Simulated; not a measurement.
Results of a calculation; reference values are marked as such.
Species: the niobium ion Nb+. Configuration: [Kr] 4d4.

Level of theory: Dirac Kohn-Sham, BLYP, spin-unpolarised, spherical densities, point nucleus; open shells are shared between the two j in proportion to 2j + 1 (a radial shooting solver on a logarithmic mesh with Libxc functionals).

Energy parts (eV):
| part | energy |
|---|---|
| total | -103958.048 |
| kinetic | 107617.864 |
| electron-nucleus | -250785.778 |
| Hartree | 42455.236 |
| exchange-correlation | -3245.370 |

Orbitals (lengths in bohr, moments of r in powers of bohr):
1s1/2: occ. 2; eigenvalue (eV) -18810.07; <r> 0.03609; small-component weight 2.23e-02
2s1/2: occ. 2; eigenvalue (eV) -2635.988; <r> 0.1577; small-component weight 4.56e-03
2p1/2: occ. 2; eigenvalue (eV) -2419.910; <r> 0.1346; small-component weight 4.56e-03
2p3/2: occ. 4; eigenvalue (eV) -2324.068; <r> 0.1391; small-component weight 4.42e-03
3s1/2: occ. 2; eigenvalue (eV) -444.8277; <r> 0.4432; small-component weight 1.20e-03
3p1/2: occ. 2; eigenvalue (eV) -363.4919; <r> 0.4387; small-component weight 1.15e-03
3p3/2: occ. 4; eigenvalue (eV) -347.9692; <r> 0.4493; small-component weight 1.11e-03
3d3/2: occ. 4; eigenvalue (eV) -204.2531; <r> 0.4311; small-component weight 9.93e-04
3d5/2: occ. 6; eigenvalue (eV) -201.3634; <r> 0.4346; small-component weight 9.82e-04
4s1/2: occ. 2; eigenvalue (eV) -64.7476; <r> 1.159; small-component weight 2.62e-04
4p1/2: occ. 2; eigenvalue (eV) -42.3217; <r> 1.282; small-component weight 2.16e-04
4p3/2: occ. 4; eigenvalue (eV) -40.2116; <r> 1.314; small-component weight 2.07e-04
4d3/2: occ. 1.6; eigenvalue (eV) -9.3700; <r> 2.063; small-component weight 9.28e-05
4d5/2: occ. 2.4; eigenvalue (eV) -9.2041; <r> 2.087; small-component weight 9.09e-05

The highest occupied level is 4d5/2 at -9.204 eV. For comparison, the ionisation energy in NIST's Atomic Spectra Database is 14.320 eV (semi-empirical). In exact Kohn-Sham theory the highest level is minus the ionisation energy, but local and semilocal functionals leave it too shallow, through self-interaction and a potential that decays too fast; potentials with the right tail come closer.

Beside tabulated values, note that spin-unpolarised runs miss the spin-polarisation part of the exchange energy of open shells.

The run behind this took 0.09 s (wall time) on one thread (processor not recorded).
